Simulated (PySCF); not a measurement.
The same groups moved round the core (thieno[3,2-b]thiophene methoxy+silyl). All species are isolated molecules in the gas phase. One relaxed conformer stands for each flexible species; it need not be the lowest. Strings in code marks are SMILES.

The LUMO from two functionals at the same geometries (PBE0-D3(BJ)/def2-SVP), both in PySCF: PBE-D3(BJ)/def2-TZVP and B3LYP-D3(BJ)/def2-TZVP. B3LYP has the VWN-RPA correlation part, as in Gaussian. 

| species | PBE-D3(BJ)/def2-TZVP (eV) |
|---|---|
| `COc1cc2sc([SiH3])cc2s1` (C–O–C–S torsion 0°) | -1.60 |
| `COc1csc2c([SiH3])csc12` (C–O–C–C torsion 0°) | -1.67 |
| `s1cc(c2c1cc(s2)[SiH3])OC` (C–O–C–C torsion 0°) | -1.83 |
| `COc1sc2ccsc2c1[SiH3]` (C–O–C–S torsion 1°) | -1.37 |

Task: What does B3LYP-D3(BJ)/def2-TZVP give for each?

Result: 
- `COc1cc2sc([SiH3])cc2s1` (C–O–C–S torsion 0°): -1.00
- `COc1csc2c([SiH3])csc12` (C–O–C–C torsion 0°): -1.06
- `s1cc(c2c1cc(s2)[SiH3])OC` (C–O–C–C torsion 0°): -1.24
- `COc1sc2ccsc2c1[SiH3]` (C–O–C–S torsion 1°): -0.76
Over these rows, drawn at random from the members with no instability flagged (it was tested for open shells, ions and some series alone), PBE minus B3LYP-D3(BJ): mean -0.60 eV, from -0.62 eV to -0.59 eV.
